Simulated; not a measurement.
Er I, configuration [Xe] 4f12 6s2 (the NIST ground configuration). All-electron calculation, Dirac Kohn-Sham, BLYP, spin-unpolarised, spherical densities, point nucleus; open shells fill j = l - 1/2 first. Program: a radial shooting solver on a logarithmic mesh with Libxc functionals.

Radial electron density D(r) = 4 pi r^2 rho(r):

r (bohr)  D(r) (e/bohr)
0.001178          7.033
0.001609          11.40
0.002198          18.07
0.003003          27.83
0.004102          41.18
0.005604          57.73
0.007595          74.83
0.01038           88.98
0.01418           94.32
0.01937           89.51
0.02646           83.30
0.03614           90.98
0.04938           112.8
0.06692           121.1
0.09143           101.9
0.1249            94.36
0.1706            109.2
0.2331            85.35
0.3185            50.96
0.4351            58.46
0.5897            50.70
0.8056            25.82
1.101             14.48
1.503             8.273
2.054             3.134
2.806             1.136
3.834            0.6478
5.195            0.3013
7.098           0.06911
9.697          0.006434
13.25         0.0001957

D(r) has 4 maxima, at r = 0.0141, 0.0628, 0.175, 0.475 bohr, and minima at 0.0273, 0.114, 0.337 bohr, inside which lie 2.02, 11.18, 29.57 electrons.

Timing: the calculation behind this took 0.19 s of wall time on one thread (processor not recorded).
